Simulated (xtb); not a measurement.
xtb input:

```bash
xtb mol.xyz --gfnff --opt tight --chrg 0 --uhf 2
```
mol.xyz:
```
2

Ga    -0.00000000    -0.00000000    -0.05077840
H      0.00000000     0.00000000     1.57413054
```

### Question
Which total energy does the run end on?

### Answer
-0.10425 Eh (GFN-FF).
